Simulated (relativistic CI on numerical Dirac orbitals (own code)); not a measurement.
Judd-Ofelt analysis for Bk4+

Computed by Dirac-Coulomb-Breit CI, orbitals from a KLI potential per configuration, model QED (radiative potential, 1s self-energy scaled to tabulated hydrogen-like ionisation energies), valence Slater integrals scaled by 0.8 (own radial code, finite nucleus).

Configuration 5f7 alone, in intermediate coupling. Take Ω₂ = 7.41, Ω₄ = 0.62, Ω₆ = 5.49 (10⁻²⁰ cm²) and refractive index n = 1.66 as given. A_ED = 64π⁴e²ν³ n(n² + 2)²/[27h(2J + 1)] Σ Ω_λ |U^λ|², in Gaussian units with ν in cm⁻¹, and A_MD is n³ times the free-ion magnetic-dipole rate; a dash marks a rate that is forbidden or under 2 % of the level's free-ion decay.

Emitting level 6P°_5/2 at 22395 cm⁻¹ (radiative decay alone: multiphonon quenching in a host is left out, and the level can lie too high or too low):

| To | ν (cm⁻¹) | U² squared | U⁴ squared | U⁶ squared | Free-ion A(M1) (s⁻¹) |
| --- | --- | --- | --- | --- | --- |
| 8S°_7/2 | 22395 | 0.0117 | 0.0002 | 0.0003 | 68.2 |
| 4D°_7/2 | 4291 | 0.0056 | 0.0314 | 0.1421 | 1.79 |

Give the rates, branching ratios and the radiative lifetime.

The rates are:

```
     To  λ (nm)  A_ED (s⁻¹)  A_MD (s⁻¹)  β (%)
8S°_7/2     447         500         312   95.1
4D°_7/2    2330        33.4        8.18    4.9
```

τ_rad = 1.17e-03 s. Computed level positions enter as ν³, so measured ones would change the rates. For the strongest line (447 nm) and an assumed effective width Δλ = 6 nm (300 cm⁻¹), the Füchtbauer-Ladenburg formula σ = λ⁴A/(8πcn²Δλ) gives a peak emission cross-section of 0.26 × 10⁻²⁰ cm².

The run behind this took 0.53 s (wall time) on one thread (processor not recorded).
